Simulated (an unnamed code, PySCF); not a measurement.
Spin gap between two states, R1 and P1; the higher of the two is an excited state, each structure at its B3LYP-D3(BJ)/def2-TZVP stationary point, reached from a drawn start (curvature not checked).
R1, F6Pt (SMILES [F][Pt]([F])([F])([F])([F])[F]) (charge 0, multiplicity 1):
```xyz
7

Pt     0.00000     0.00000     0.00000
F      1.86802    -0.02051    -0.02051
F     -0.02051     1.86802     0.02051
F     -0.02051     0.02051     1.86802
F     -1.86802     0.02051     0.02051
F      0.02051    -1.86802    -0.02051
F      0.02051    -0.02051    -1.86802
```
P1, F6Pt (SMILES [F][Pt]([F])([F])([F])([F])[F]) (charge 0, multiplicity 3):
```xyz
7

Pt     0.000     0.000     0.000
F      1.862     0.014     0.000
F      0.014     1.862     0.000
F      0.000     0.000     1.875
F     -1.862    -0.014     0.000
F     -0.014    -1.862     0.000
F      0.000     0.000    -1.875
```

```tsv
level	spin gap (eV)	cost
SVWN5/def2-TZVPP	-0.547	×0.7
PBE/def2-TZVPP	-0.578	×1
PBE-D4/def2-TZVPP	-0.578	×1
BLYP/def2-TZVPP	-0.558	×1
BLYP-D3(BJ)/def2-TZVPP	-0.558	×1
BLYP-D4/def2-TZVPP	-0.558	×1
B97M-V/def2-TZVPP	-0.674	×3
B3LYP-D4/def2-TZVPP	-0.729	×0.5
BHLYP-D3(BJ)/def2-TZVPP	-1.049	×0.6
BHLYP-D4/def2-TZVPP	-1.049	×0.6
M06-2X/def2-TZVPP	-0.918	-
CAM-B3LYP/def2-TZVPP	-0.816	×0.9
CAM-B3LYP-D4/def2-TZVPP	-0.816	×0.9
wB97X-V/def2-TZVPP	-0.797	×3
B2PLYP/def2-TZVPP	-0.524	×0.9
B2PLYP-D3(BJ)/def2-TZVPP	-0.524	×0.9
MP2/def2-SVP	2.198	-
MP2/def2-QZVPP	1.904	×6
SCS-MP2/def2-TZVPP	1.518	-
CCSD(T)/def2-SVP	-0.483	×2
```

P less R. No zero-point or thermal terms; singlets are restricted closed shells; open shells are unrestricted; no spin–orbit coupling.

Correlated levels freeze the cores.

Doubts at one or more of the structures used: T1 above 0.05 (CCSD(T)/def2-SVP).

Codes used: unnamed code (Gaussian orbitals); PySCF for M06-2X and the D3/D4 terms. No computed number here is a measurement. Elements past Kr take the def2 small-core potentials, without spin–orbit coupling.

Costs are rough ratios of core time to PBE/def2-TZVPP (about 4 min over the structures, on one shared machine); a dash marks a level with no comparable run of its own.

The unnamed code is an electronic-structure program.
